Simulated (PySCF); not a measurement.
Positional isomers: benzothiophene methyl+silyl. Gas-phase values, no solvent. Strings in code marks are SMILES.

The vertical ionisation energy (Delta-SCF) from two functionals at the same geometries (B3LYP-D3(BJ)/def2-SVP), both in PySCF: PBE-D3(BJ)/def2-TZVP and M06-2X/def2-TZVP. Delta-SCF ions had no search for a lower state. 

```
species                     PBE-D3(BJ)/def2-TZVP (eV)
--------------------------  -------------------------
`Cc1c([SiH3])ccc2sccc12`                         7.71
`Cc1c(sc2ccccc12)[SiH3]`                         7.67
`Cc1cc([SiH3])c2sccc2c1`                         7.79
`c1(C)c2ccsc2cc(c1)[SiH3]`                       7.74
`Cc1cc2cc([SiH3])ccc2s1`                         7.77
`c1csc2c1cc([SiH3])c(C)c2`                       7.77
```

Problem. What does M06-2X/def2-TZVP give for each?

Solution. 
- `Cc1c([SiH3])ccc2sccc12`: 8.11
- `Cc1c(sc2ccccc12)[SiH3]`: 8.06
- `Cc1cc([SiH3])c2sccc2c1`: 8.21
- `c1(C)c2ccsc2cc(c1)[SiH3]`: 8.15
- `Cc1cc2cc([SiH3])ccc2s1`: 8.17
- `c1csc2c1cc([SiH3])c(C)c2`: 8.17
Over these rows, drawn at random from the members with no instability flagged (it was tested for open shells, ions and some series alone), PBE minus M06-2X: mean -0.40 eV, from -0.42 eV to -0.40 eV.
